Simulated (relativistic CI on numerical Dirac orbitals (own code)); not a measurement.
**Level scheme of Fm V**

Calculated at this level of theory: Dirac-Coulomb-Breit CI, KLI orbitals optimised for each configuration, model QED, valence Slater integrals scaled by 0.7 (own radial code, finite nucleus).

CI space (outside the closed core [Rn]): 5f10.

The lowest level is 5f10 5I_8, with 69 % of that term; Hund's rules for 5f10 give 5I with J = 8, in agreement.

| No. | Configuration | Term | J | E (cm⁻¹) | % | Landé g | Lifetime (s) |
| --- | --- | --- | --- | --- | --- | --- | --- |
| 1 | 5f10 | 5I | 8 | 0.0 | 69 | 1.206 |  |
| 2 | 5f10 | 3G | 5 | 10175.8 | 45 | 1.195 |  |
| 3 | 5f10 | 3D | 2 | 12114.8 | 29 | 1.237 |  |
| 4 | 5f10 | 5I | 7 | 12896.9 | 85 | 1.155 | 1.21e-02 |
| 5 | 5f10 | 3H | 6 | 13876.8 | 42 | 1.145 | 5.56e+00 |
| 6 | 5f10 | 3F | 4 | 17482.5 | 39 | 1.191 | 2.41e+01 |
| 7 | 5f10 | 3F | 4 | 19044.2 | 27 | 1.033 | 2.97e-01 |
| 8 | 5f10 | 3K | 8 | 20402.3 | 30 | 1.095 | 1.21e-02 |
| 9 | 5f10 | 5I | 5 | 21263.9 | 38 | 1.091 | 2.96e-02 |
| 10 | 5f10 | 5S | 2 | 22874.2 | 41 | 1.503 | 7.08e-02 |
| 11 | 5f10 | 5G | 6 | 23112.1 | 57 | 1.225 | 2.37e-02 |
| 12 | 5f10 | 3G | 4 | 23400.7 | 32 | 1.090 | 1.62e-02 |
| 13 | 5f10 | 5F | 3 | 24716.6 | 59 | 1.234 | 3.12e-02 |
| 14 | 5f10 | 3D | 1 | 25249.6 | 49 | 0.468 | 1.81e-02 |
| 15 | 5f10 | 3L | 9 | 26638.9 | 82 | 1.092 | 9.63e-02 |
| 16 | 5f10 | 5G | 5 | 26723.4 | 43 | 1.253 | 2.28e-02 |
| 17 | 5f10 | 3F | 2 | 27218.7 | 44 | 0.924 | 3.03e-02 |
| 18 | 5f10 | 3K | 7 | 28378.1 | 44 | 1.039 | 2.77e-02 |
| 19 | 5f10 | 5D | 4 | 29692.4 | 27 | 1.101 | 1.96e-02 |
| 20 | 5f10 | 3F | 3 | 30382.6 | 38 | 1.044 | 1.94e-02 |
| 21 | 5f10 | 3M | 10 | 31274.3 | 90 | 1.089 | 2.57e+00 |
| 22 | 5f10 | 3H | 6 | 32072.9 | 41 | 1.066 | 8.37e-03 |
| 23 | 5f10 | 3H | 6 | 33830.7 | 26 | 1.052 | 1.26e-02 |
| 24 | 5f10 | 1H | 5 | 33857.4 | 23 | 1.025 | 1.37e-02 |
| 25 | 5f10 | 5D | 3 | 34820.3 | 35 | 1.271 | 2.22e-02 |
| 26 | 5f10 | 3P | 0 | 35697.0 | 68 |  | 3.30e-01 |
| 27 | 5f10 | 5F | 2 | 36584.1 | 45 | 1.192 | 1.42e-02 |
| 28 | 5f10 | 1L | 8 | 36834.3 | 43 | 1.015 | 7.55e-02 |
| 29 | 5f10 | 3G | 5 | 37114.5 | 30 | 1.089 | 9.87e-03 |
| 30 | 5f10 | 1G | 4 | 37319.6 | 37 | 0.999 | 4.95e-02 |

Energies count from the lowest computed level; lifetimes are radiative, by E1, M1, E2, M2 decay to levels of this space only; some are left blank where a channel outside the calculation adds to the decay or the decay crosses a small, uncertain gap.

The mean weight of the leading LS term, summed over parents, in these 30 levels is 45 %, and that of the leading jj configuration (from the same eigenvectors) 75 %, so jj coupling describes them better and the LS labels are nominal.

One configuration and one scale for all Slater integrals: terms of lower spin can come out thousands of cm⁻¹ low, and their order can be wrong.

LS names give the leading component of a level, which can be under half, so a name can repeat, a term be missing and a line seem to break the LS rules.

Timing: the run behind this took 0.16 s (wall time) on one thread (processor not recorded).
